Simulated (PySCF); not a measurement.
Intended: CH4F2O2Si (SMILES CO[Si](O)(F)F), singlet, geometry from GFN2-xTB, B3LYP/6-31G, IEF-PCM(water) (PySCF).

Input for PySCF:
```python
from pyscf import gto, scf, dft, solvent

mol = gto.M(
    atom='''
C    -2.18619586   -0.81119345    0.31827977
O    -1.22506704    0.19565229    0.12834127
Si    0.35272711    0.13461466   -0.03637448
O     1.06846503   -0.79930831    1.05421081
F     0.82156457    1.64830747    0.04849135
F     0.81683687   -0.32382187   -1.49682571
H    -1.91666339   -1.44593457    1.16298443
H    -2.27518101   -1.42675414   -0.57847466
H    -3.13705377   -0.31763881    0.51820291
H     2.01509671   -0.91823935    1.07144382
''',
    basis='6-31g',
    verbose=4,
)

mf = dft.RKS(mol)
mf.xc = 'b3lyp'
mf.PCM()
mf.kernel()
```

What the program printed (banner, timings and long lists left out):

```
PySCF version 2.14.0

[INPUT] verbose = 4
[INPUT] num. atoms = 10
[INPUT] num. electrons = 58
[INPUT] charge = 0
[INPUT] spin (= nelec alpha-beta = 2S) = 0
[INPUT] symmetry False subgroup None
[INPUT] Mole.unit = angstrom
[INPUT] Symbol           X                Y                Z      unit          X                Y                Z       unit  Magmom
[INPUT]  1 C     -2.186195860000  -0.811193450000   0.318279770000 AA   -4.131311430058  -1.532933454541   0.601461596290 Bohr   0.0
[INPUT]  2 O     -1.225067040000   0.195652290000   0.128341270000 AA   -2.315041189832   0.369729243744   0.242529850779 Bohr   0.0
[INPUT]  3 Si     0.352727110000   0.134614660000  -0.036374480000 AA    0.666557634609   0.254384839751  -0.068737805123 Bohr   0.0
[INPUT]  4 O      1.068465030000  -0.799308310000   1.054210810000 AA    2.019106280375  -1.510473794989   1.992169708456 Bohr   0.0
[INPUT]  5 F      0.821564570000   1.648307470000   0.048491350000 AA    1.552532030946   3.114849687375   0.091635370910 Bohr   0.0
[INPUT]  6 F      0.816836870000  -0.323821870000  -1.496825710000 AA    1.543597972747  -0.611934647445  -2.828590648108 Bohr   0.0
[INPUT]  7 H     -1.916663390000  -1.445934570000   1.162984430000 AA   -3.621968880080  -2.732420331341   2.197722059833 Bohr   0.0
[INPUT]  8 H     -2.275181010000  -1.426754140000  -0.578474660000 AA   -4.299468992711  -2.696174571689  -1.093158677401 Bohr   0.0
[INPUT]  9 H     -3.137053770000  -0.317638810000   0.518202910000 AA   -5.928172463334  -0.600250357433   0.979261576853 Bohr   0.0
[INPUT] 10 H      2.015096710000  -0.918239350000   1.071443820000 AA    3.807980896412  -1.735220888299   2.024735377658 Bohr   0.0

nuclear repulsion = 350.015033868664
number of shells = 40
number of NR pGTOs = 172
number of NR cGTOs = 66
basis = 6-31g
ecp = {}

******** <class 'pyscf.dft.rks.RKS'> ********
method = RKS
initial guess = minao
damping factor = 0
level_shift factor = 0
DIIS = <class 'pyscf.scf.diis.CDIIS'>
diis_start_cycle = 1
diis_space = 8
diis_damp = 0
SCF conv_tol = 1e-09
SCF conv_tol_grad = None
SCF max_cycles = 50
direct_scf = True
direct_scf_tol = 1e-13
XC library pyscf.dft.libxc version 7.1.2
    S. Lehtola, C. Steigemann, M. J. T. Oliveira, and M. A. L. Marques,  SoftwareX 7, 1–5 (2018)
XC functionals = b3lyp
    P. J. Stephens, F. J. Devlin, C. F. Chabalowski, and M. J. Frisch,  J. Phys. Chem. 98, 11623 (1994)
radial grids:
    Treutler-Ahlrichs [JCP 102, 346 (1995); DOI:10.1063/1.469408] (M4) radial grids

becke partition: Becke, JCP 88, 2547 (1988); DOI:10.1063/1.454033
pruning grids: <function nwchem_prune>
grids dens level: 3
symmetrized grids: False
atomic radii adjust function: <function treutler_atomic_radii_adjust>
small_rho_cutoff = 0
Set gradient conv threshold to 3.16228e-05
Initial guess from minao.
tot grids = 129224
init E= -680.973732597947
  HOMO = -0.381968484885538  LUMO = -0.0379943026064082  gap/eV = 9.36001
cycle= 1 E= -679.881360234304  delta_E= 1.09  |g|= 1.18  |ddm|= 2.96
  HOMO = -0.197411263815137  LUMO = 0.0356600381662155  gap/eV = 6.34219
cycle= 2 E= -679.630432531514  delta_E= 0.251  |g|=  1.7  |ddm|= 2.25
  HOMO = -0.332310941115188  LUMO = -0.00463062136394177  gap/eV = 8.91664
cycle= 3 E= -680.1408959057  delta_E= -0.51  |g|= 0.0831  |ddm|= 1.29
  HOMO = -0.319797099479748  LUMO = 0.000448677969559164  gap/eV = 8.71433
cycle= 4 E= -680.141644364564  delta_E= -0.000748  |g|= 0.0564  |ddm|= 0.102
  HOMO = -0.323666799021538  LUMO = 0.0017562777824085  gap/eV = 8.85521
cycle= 5 E= -680.14217820979  delta_E= -0.000534  |g|= 0.00414  |ddm|= 0.0375
  HOMO = -0.323401939553989  LUMO = 0.00140028449285934  gap/eV = 8.83832
cycle= 6 E= -680.142181933626  delta_E= -3.72e-06  |g|= 0.0019  |ddm|= 0.00617
  HOMO = -0.323667947770518  LUMO = 0.00133708774695762  gap/eV = 8.84384
cycle= 7 E= -680.142182749755  delta_E= -8.16e-07  |g|= 0.000437  |ddm|= 0.00177
  HOMO = -0.323650687761216  LUMO = 0.00132751640307349  gap/eV = 8.84311
cycle= 8 E= -680.142182781847  delta_E= -3.21e-08  |g|= 0.000179  |ddm|= 0.000434
  HOMO = -0.323646820485662  LUMO = 0.00133574303496964  gap/eV = 8.84323
cycle= 9 E= -680.142182788268  delta_E= -6.42e-09  |g|= 1.08e-05  |ddm|= 0.000148
  HOMO = -0.323648086486495  LUMO = 0.00133532005537251  gap/eV = 8.84325
cycle= 10 E= -680.1421827883  delta_E= -3.27e-11  |g|= 5.56e-06  |ddm|= 1.77e-05
  HOMO = -0.323648099336123  LUMO = 0.00133535219498171  gap/eV = 8.84325
Extra cycle  E= -680.142182788296  delta_E= 4.32e-12  |g|= 8.89e-06  |ddm|= 9.35e-06
converged SCF energy = -680.142182788296
```

**Question.** What went wrong, and how is it mended?

**Answer.** mf.PCM() returns a new object, which wasn't kept. The run ends without an error, but with the wrong result: -680.14218 Eh against -680.15812 Eh for the correct input (10.00 kcal/mol). Mend: mf = mf.PCM().
```diff
 mf.xc = 'b3lyp'
-mf.PCM()
+mf = mf.PCM()
+mf.with_solvent.method = 'IEF-PCM'
+mf.with_solvent.eps = 78.3553
 mf.kernel()
```
